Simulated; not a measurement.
Species: Bh13+. Configuration: [Rn] 5f8. Method: Dirac Kohn-Sham, BLYP, spin-unpolarised, spherical densities, point nucleus; open shells fill j = l - 1/2 first; computed with a radial shooting solver on a logarithmic mesh with Libxc functionals.

Spin-orbit splittings of the eigenvalues, e(l+1/2) - e(l-1/2), with zeta = 2 splitting/(2l+1) and mean radii in bohr:

2p: occ. 6; splitting (eV) 8421; zeta (eV) 5614; <r> j=l-1/2 0.03450; <r> j=l+1/2 0.04706
3p: occ. 6; splitting (eV) 2016; zeta (eV) 1344; <r> j=l-1/2 0.1073; <r> j=l+1/2 0.1297
3d: occ. 10; splitting (eV) 362.1; zeta (eV) 144.9; <r> j=l-1/2 0.1108; <r> j=l+1/2 0.1171
4p: occ. 6; splitting (eV) 564.6; zeta (eV) 376.4; <r> j=l-1/2 0.2443; <r> j=l+1/2 0.2858
4d: occ. 10; splitting (eV) 95.08; zeta (eV) 38.03; <r> j=l-1/2 0.2778; <r> j=l+1/2 0.2891
4f: occ. 14; splitting (eV) 27.47; zeta (eV) 7.848; <r> j=l-1/2 0.2690; <r> j=l+1/2 0.2743
5p: occ. 6; splitting (eV) 158.7; zeta (eV) 105.8; <r> j=l-1/2 0.5039; <r> j=l+1/2 0.5838
5d: occ. 10; splitting (eV) 23.72; zeta (eV) 9.490; <r> j=l-1/2 0.6191; <r> j=l+1/2 0.6426
5f: occ. 8; splitting (eV) 5.107; zeta (eV) 1.459; <r> j=l-1/2 0.7352; <r> j=l+1/2 0.7480
6p: occ. 6; splitting (eV) 41.00; zeta (eV) 27.33; <r> j=l-1/2 1.020; <r> j=l+1/2 1.170

Run time: the calculation behind this needed 0.28 s of wall time on one thread (processor not recorded).
